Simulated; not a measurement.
Geometry optimisation, DFT PBE-D3(BJ), scalar-relativistic, plane waves, PAW.

input.yaml

```yaml
crystal:
  lattice:
    - [7.4, 0.0, 0.0]
    - [-3.7, 6.408588, 0.0]
    - [0.0, 0.0, 13.9]
  atoms:
    - { symbol: Sn, position: [0.0, 0.0, 0.176259] }
    - { symbol: S, position: [0.3333333, 0.1666667, 0.2805755] }
    - { symbol: S, position: [0.1666667, 0.3333333, 0.0719424] }
    - { symbol: Sn, position: [0.0, 0.5, 0.176259] }
    - { symbol: S, position: [0.3333333, 0.6666667, 0.2805755] }
    - { symbol: S, position: [0.1666667, 0.8333333, 0.0719424] }
    - { symbol: Sn, position: [0.5, 0.0, 0.176259] }
    - { symbol: S, position: [0.8333333, 0.1666667, 0.2805755] }
    - { symbol: S, position: [0.6666667, 0.3333333, 0.0719424] }
    - { symbol: Sn, position: [0.5, 0.5, 0.176259] }
    - { symbol: S, position: [0.8333333, 0.6666667, 0.2805755] }
    - { symbol: S, position: [0.6666667, 0.8333333, 0.0719424] }
    - { symbol: Sn, position: [0.0851525, 0.6610352, 0.405036] }
basis:
  ecutwfc: 420.0
kpoints:
  mp_grid: { grid: [2, 2, 1] }
hamiltonian:
  xc: pbe
  dispersion: d3bj
scf:
  occupations: { method: fermi_dirac, width: 0.02 }
  lower_state_search: "off"
relax:
  f_tol: 0.03
  max_steps: 60
  adjacent_minimum: "off"
```

Launched with:

```bash
$ dft run input.yaml --threads 2 --pin off --max-ram 5120MiB --backend cpu --events-out ev --progress --plain --runs-dir out
```

**Question.** Where does it end, and by what steps?

**Answer.** The run converged. Limits of this set-up: coarse k mesh, slab without dipole correction. After 9 steps the energy has fallen by 0.793 eV; Sn13 moved furthest, 0.95 Å. Joined: S8–Sn13 (3.61 → 2.63 Å).

| step | energy less start (eV) | largest force component (eV/Å) | accepted |
| --- | --- | --- | --- |
| 0 | 0.0000 | 1.755 | yes |
| 1 | -0.4441 | 0.668 | yes |
| 2 | -0.5507 | 0.382 | yes |
| 3 | -0.6015 | 0.167 | yes |
| 4 | -0.6403 | 0.386 | yes |
| 5 | -0.7056 | 0.359 | yes |
| 6 | -0.7557 | 0.253 | yes |
| 7 | -0.7908 | 0.060 | yes |
| 8 | -0.7927 | 0.031 | yes |
| 9 | -0.7934 | 0.011 | yes |

```xyz
13
Lattice="7.4000 0.0000 0.0000 -3.7000 6.4086 0.0000 0.0000 0.0000 13.9000" Properties=species:S:1:pos:R:3
Sn 0.061 0.113 2.480
S 1.853 1.148 4.054
S 0.088 2.166 0.894
Sn -1.847 3.284 2.142
S -0.064 4.313 3.994
S -1.847 5.519 0.894
Sn 3.644 0.113 2.480
S 5.553 1.225 3.995
S 3.618 2.166 0.894
Sn 1.853 3.216 2.479
S 3.769 4.313 3.995
S 1.853 5.420 1.100
Sn -1.847 3.285 5.629
```

Run time: 41 s on 2 threads of Intel(R) Xeon(R) CPU @ 2.60GHz (Ice Lake), with other jobs on the host, peak memory 1 GiB.
